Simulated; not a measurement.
Values are calculated unless marked as measured or tabulated.
The actinium ion Ac3+, configuration [Rn] (the NIST ground configuration). Code: a radial shooting solver on a logarithmic mesh with Libxc functionals. Model: scalar-relativistic Kohn-Sham, r2SCAN, spin-polarised, spherical densities, finite nucleus; meta-GGA in the generalised Kohn-Sham scheme; Fermi nuclear charge, rms radius 5.6697 fm.

Radial electron density D(r) = 4 pi r^2 rho(r):

r (bohr),D(r) (e/bohr)
0.001584,33.71
0.00213,47.94
0.002864,65.85
0.00382,85.84
0.005136,106.3
0.006905,121.8
0.009284,127.3
0.01248,121.5
0.01665,112.9
0.02238,117.6
0.03009,144.3
0.04046,171.2
0.05439,163.4
0.07313,137.9
0.09754,149.1
0.1311,164.0
0.1763,119.9
0.237,100.5
0.3187,116.7
0.4285,76.63
0.5715,40.72
0.7684,32.71
1.033,19.17
1.389,10.05
1.867,6.251
2.511,2.340
3.348,0.3812
4.502,0.01908
6.053,0.0002267

D(r) has 4 maxima, at r = 0.00914, 0.0442, 0.124, 0.309 bohr, and minima at 0.0182, 0.0786, 0.221 bohr, inside which lie 1.85, 10.90, 30.14 electrons.

Cost: the run behind this needed 0.19 s of wall time on one thread (processor not recorded).
